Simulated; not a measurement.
Reactions of H₆OSiSn, SMILES `[SiH3][O][SnH3]`.

Calculated with an electronic-structure code (gas phase, PBE0-D4/def2-TZVP geometries, no zero-point term in ΔE). CCSD(T)/CBS is the MP2 limit (def2-TZVPP, def2-QZVPP) plus CCSD(T) − MP2 in def2-TZVPP, frozen cores. This one scheme is used for every species. def2 core potentials past Kr. For Ge, Sn outer-core shells are correlated without core-valence functions, which leaves a few kJ/mol of doubt a bond. Scalar relativity is left out up to krypton. Each species was taken in one conformer, which may not be the lowest.

Question: Order these by ΔE at CCSD(T)/CBS, lowest first. (Estimate.)
A. `[SiH3][O][SnH3]` + `C=C1CC1(F)[SiH3]` → `[SiH3][SiH2][O][SnH3]` + `C=C1CC1F`
B. `[SiH3][O][SnH3]` + `F[SiH](Cl)Cl` → `F[Si]([SiH3])(Cl)Cl` + `[OH][SnH3]`
C. `[SiH3][O][SnH3]` + `NCF` → `FC[NH][SnH3]` + silanol
D. `[SiH3][O][SnH3]` + trifluoromethane → `F[C](F)(F)[SnH3]` + silanol
E. `[SiH3][O][SnH3]` + `[SiH3][CH]1[O][GeH2]1` → `[SnH3][CH]1[O][GeH2]1` + disiloxane
F. `[SiH3][O][SnH3]` → `[OH][SnH3]` + `[SiH2]`
G. `[SiH3][O][SnH3]` + `C#CN` → `C#C[NH][SnH3]` + silanol
H. `[SiH3][O][SnH3]` + H–F → `[F][SnH3]` + silanol

Answer: E (-51.3 kJ/mol), H (-13.6 kJ/mol), A (-0.8 kJ/mol), G (+29.1 kJ/mol), C (+42.6 kJ/mol), D (+82.8 kJ/mol), B (+108.0 kJ/mol), F (+342.1 kJ/mol).

Largest T1 diagnostic: 0.015, for `[SnH3][CH]1[O][GeH2]1`.

Wall-clock times of runs on species here (2 to 13 atoms): PBE0-D4/def2-TZVPP single point (20 runs), 0.15 to 4.2 s each; CCSD(T)/def2-QZVPP single point (5 runs), 0.75 s to 2.9 min each. They ran on 2 to 4 threads of various AMD EPYC, Arm Neoverse and Intel Xeon processors (where recorded). Some hosts were shared, and the program was a development build.
